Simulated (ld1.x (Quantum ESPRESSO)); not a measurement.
# Transferability test, TM potential for americium

ld1.x (Quantum ESPRESSO) 7.5 input, shortened:

```
&input
   title='Am', zed=95., rel=2, dft='PZ', iswitch=3,
   config='[Rn] 5f7 6d0 7s1 7p0', rel_dist='average'
 /
 &inputp
   pseudotype=2, tm=.true., lloc=1,
   nlcc=.true., rcore=1.88
 /
3
6S  1  0   2.00   0.00  2.05  2.05  0.0
6D  3  2   0.00   0.00  3.30  3.30  0.0
6P  2  1   6.00   0.00  1.55  1.55  0.0
 &test
   configts(1)='6s2 6p6 6d0 7s1 7p0'
 /
```

Open shells are filled in proportion to 2j + 1 (rel_dist='average').

Occupied shells without a wave of their own: 7s. They enter only through the test configuration that unscreens the potential, and ld1.x also counts them in the model core charge.

Energies are relative to the spin-unpolarised reference configuration 6s2 6p6 6d0 7s1 7p0; without spin polarisation the order of configurations can differ from experiment. The p channel is local and has no spin–orbit splitting in the pseudo-atom.

ld1.x takes every shell without a wave as core, so the model core holds the 7s electrons as well and exchange and correlation see them twice. This cancels in the reference configuration, but the file is broken for other ones, and its errors say nothing about a proper core correction.

| valence configuration | charge | ΔE all-electron (eV) | error AE − PS (meV) |
| --- | --- | --- | --- |
| 6s2 6p6 6d0 7s2 7p0 | 0 | -6.664 | +122 |
| 6s2 6p6 6d0 7s0 7p0 | +2 | 12.153 | -682 |
| 6s2 6p6 6d0 7s1.5 7p0 | +0.5 | -3.991 | +111 |
| 6s2 6p5 6d0 7s2 7p0 | +1 | 22.119 | +798 |
| 6s2 6p6 6d1 7s0 7p0 | +1 | 2.388 | -346 |
| 6s2 6p6 6d1 7s1 7p0 | 0 | -3.940 | -142 |
| 6s2 6p6 6d0.5 7s1.5 7p0 | 0 | -5.310 | -12 |

Levels in the configuration 6s2 6p6 6d0 7s0 7p0:

```
   level  all-electron (eV)  pseudo (eV)
6s j=1/2            -64.503      -65.399
6p j=1/2            -44.906      -37.808
6p j=3/2            -34.151      -37.808
```

These tests converged, but a pseudo level misses the all-electron one widely, so the file describes the atom poorly there or has found another state: 6s2 6p6 6d0 7s2 7p0: 6p by 8.3 eV; 6s2 6p6 6d0 7s0 7p0: 6p by 7.1 eV; 6s2 6p6 6d0 7s1.5 7p0: 6p by 8.1 eV; 6s2 6p5 6d0 7s2 7p0: 6p by 7.6 eV; 6s2 6p6 6d1 7s0 7p0: 6p by 7.7 eV; 6s2 6p6 6d1 7s1 7p0: 6p by 8.2 eV; 6s2 6p6 6d0.5 7s1.5 7p0: 6p by 8.3 eV.

An occupied level of the Bessel-basis test differs from the generator's by 2.10 Ry, so cutoffs and ghosts were not judged. The potential misses its own reference levels by up to 7.8 eV, so it is not fit for use.

Timing: the run behind this needed 2.7 s of wall time on one thread (processor not recorded).
